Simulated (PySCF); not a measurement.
These compounds are isomers of formula C₃H₁₀O₂Si₂.

A. SMILES [SiH2](OC)O/C=C/[SiH3]
B. `InChI=1S/C3H10O2Si2/c1-4-6-7-2-5-3-7/h7H,2-3,6H2,1H3`
C. `C[Si@@H]1C[C@H]1[SiH](O)O`

Spectrum 1. 13C{1H} NMR (computed): δ 62.8 (CH2), 56.1 (CH3).

Spectrum 2. 13C{1H} NMR (computed): δ -0.6 (CH), -6.6 (CH2), -7.5 (CH3).

Spectrum 3. 13C{1H} NMR (computed): δ 154.7 (CH), 101.2 (CH), 52.7 (CH3).

PySCF 2.14 calculation with σ from GIAO-PBE0/pcSseg-1 and GFN2-xTB geometry; one averaged value for each set of equivalent atoms, one computed conformer, gas phase, non-relativistic Hamiltonian.

δ = σ(ref) − σ, references computed at the same level: 13C vs TMS. Shifts are as computed. Against solution values, carbons near 30 ppm lie about +3 ppm off and those near 130 ppm about +5 ppm. Of 1309 compounds with measured shifts, 239 miss one by over three times the rms of a fit or turn the order of signals round; such compounds aren't used in these exercises.

Problem. Which spectrum belongs to which compound?

Solution. 1–B, 2–C, 3–A.

- Spectrum 1 (B): 2 13C signals; δC 62.8 is an sp3 CH2 bonded to O and Si; δC 56.1 is a methyl carbon bonded to O.
- Spectrum 2 (C): 3 13C signals; δC -0.6 is a three-membered-ring carbon; δC -6.6 is a three-membered-ring carbon.
- Spectrum 3 (A): 3 13C signals; δC 154.7 is an alkene carbon bearing oxygen; δC 101.2 is a β carbon of an enol-ether or enamine type C=C.

Timing: 3 timed runs behind this (PBE0/pcSseg-1 NMR shielding; inputs of 17 atoms) needed 36 to 76 s of wall time each, on one thread of various Arm Neoverse and Intel Xeon processors. The hosts were shared, so the times are rough.
